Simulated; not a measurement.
The cluster B3C⁻. Total charge -1; triplet. Geometry r2SCAN-D4/def2-TZVP, that of the neutral doublet; atoms count from 1.

```xyz
4

B     0.170    0.631    0.631
B    -0.148   -0.523   -0.728
B    -0.192   -0.964    0.863
C     0.171    0.856   -0.767
```

The structure comes from a short search, and lower isomers may exist.

Problem. Estimate the Mulliken populations from the PBE0/def2-TZVPD orbitals of the program.

Solution. 
| atom | charge (e) | spin (α − β) |
| --- | --- | --- |
| B1 | -0.36 | 0.52 |
| B2 | -0.36 | 0.52 |
| B3 | -0.21 | 0.85 |
| C4 | -0.06 | 0.11 |
Mulliken values depend strongly on the basis. With diffuse functions, as here, like atoms can get unlike values, and bond orders can come out too low or too high.

Problem. Where does the spin sit?

Solution. Summed by element: B 1.89, C 0.11, of 2 unpaired in all. Largest on single atoms: B3 0.85, B1 0.52, B2 0.52.

Problem. And the Mayer bond orders between heavy atoms (over 0.3)?

Solution. B1–B2 0.96 (1.81 Å); B1–B3 1.16 (1.65 Å); B1–C4 0.96 (1.42 Å); B2–B3 1.16 (1.65 Å); B2–C4 0.96 (1.42 Å); B3–C4 0.44 (2.47 Å).
